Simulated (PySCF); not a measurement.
Values are calculated unless marked as measured or tabulated.
CH7BClSi2

The system: CH7BClSi2, a small molecule (built as: Si site whose three back bonds go to CH3, Cl, BHSiH3); neutral, doublet. The structure, one conformer, was relaxed in the gas phase by PBE0-D3(BJ)/def2-SVP. No frequency run checks that it is a minimum.

SMILES: C[Si](Cl)B[SiH3]

Coordinates in Å:
```
Si1    -0.175    0.670   -1.129
C2     -1.812   -0.203   -0.989
Cl3    -0.209    1.813   -2.847
B4      1.332    0.606    0.028
Si5     1.269   -0.523    1.680
H6     -2.638    0.526   -0.974
H7     -1.968   -0.863   -1.857
H8     -1.842   -0.805   -0.069
H9      2.304    1.260   -0.264
H10    -0.033   -1.253    1.847
H11     2.351   -1.562    1.676
H12     1.460    0.307    2.914
```

EPR values by unrestricted B3LYP, IGLO-III on B C Cl Si, pcH-1 on H.

Q: Predict g and the largest hyperfine couplings. Where does the spin sit?

A: g = 2.0021, 2.0034, 2.0065. The spin sits on Si1 (60 %, bonded to 1 B + 1 C + 1 Cl), B4 (38 %, bonded to 2 Si + 1 H) by Mulliken populations.
```tsv
atom	isotope	isotropic (MHz)	dipolar, principal values (MHz)
Si1	29Si	-45.5	-105.2, 51.6, 53.6
B4	11B	9.3	-20.0, -19.2, 39.2
H12	1H	32.8	-1.6, -1.1, 2.7
H11	1H	32.4	-1.6, -1.1, 2.7
H9	1H	-23.5	-10.4, 0.0, 10.4
H7	1H	28.1	-2.0, -1.5, 3.6
```

Q: How do the isotropic couplings move with BHandHLYP?

A: Si1 -45.5 to -63.7 MHz, B4 9.3 to 2.0 MHz, H12 32.8 to 28.4 MHz, H11 32.4 to 28.0 MHz.

Run times: of two timed runs behind this (inputs of 12 atoms), the shorter took 75 s of wall time and the longer 93 s, on one thread of Arm Neoverse V1. The hosts were shared with other jobs.
